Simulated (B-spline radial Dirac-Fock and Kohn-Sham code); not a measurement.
**Elastic scattering of 276 eV electrons by the free actinium atom**

These are calculated numbers from a radial B-spline solver; the model is relativistic (Dirac) partial waves in the static field of the Dirac-Fock atom with Furness-McCarthy exchange, without polarisation or absorption potentials. Below a few hundred eV the neglected polarisation potential matters, most of all at small angles.

Input file task.json (cfg lists n, l and occupation; rrms is the nuclear radius in fm):

```json
{"items": [{
  "Z": 89,
  "q": 0,
  "cfg": [[1, 0, 2], [2, 0, 2], [2, 1, 6], [3, 0, 2], [3, 1, 6], [3, 2, 10], [4, 0, 2], [4, 1, 6], [4, 2, 10], [4, 3, 14], [5, 0, 2], [5, 1, 6], [5, 2, 10], [6, 0, 2], [6, 1, 6], [6, 2, 1], [7, 0, 2]],
  "A": 227,
  "rrms": 5.6697,
  "do": "elastic",
  "energies": [[276.0, 0]],
  "theta": [5, 10, 15, 20, 25, 30, 35, 40, 45, 50, 55, 60, 65, 70, 75, 80, 85, 90, 95, 100, 105, 110, 115, 120, 125, 130, 135, 140, 145, 150, 155, 160, 165, 170, 175]
}]}
```

Command: `python xray2_run.py task.json out`

```
θ (°)  dσ/dΩ (Å²/sr)  Sherman function
    5           44.1            -0.002
   10           11.9            -0.003
   15           4.87             0.009
   20           3.46             0.028
   25           2.44             0.044
   30           1.40             0.058
   35          0.580             0.065
   40          0.164            -0.029
   45          0.132            -0.256
   50          0.310            -0.143
   55          0.497            -0.077
   60          0.561            -0.040
   65          0.480            -0.009
   70          0.311             0.029
   75          0.139             0.101
   80         0.0317             0.354
   85        0.00600             0.447
   90         0.0380            -0.206
   95         0.0844            -0.201
  100          0.110            -0.204
  105          0.102            -0.227
  110         0.0723            -0.271
  115         0.0444            -0.304
  120         0.0345            -0.187
  125         0.0440            -0.004
  130         0.0593             0.071
  135         0.0632             0.098
  140         0.0471             0.122
  145         0.0188             0.187
  150       0.000519             0.688
  155         0.0174            -0.158
  160         0.0834            -0.060
  165          0.191            -0.030
  170          0.312            -0.016
  175          0.407            -0.007
```

The total elastic cross section is 7.72 Å², the first transport cross section 1.50 Å² and the second, weighted with (3/2) sin²θ, 2.43 Å². The mean deflection is ⟨1 − cos θ⟩ = 0.195, and 5.7 % of the collisions scatter beyond 90°.

On this grid of angles the cross section has minima near 45°, 85°, 120°, 150°, from interference among the few low partial waves with large phase shifts.
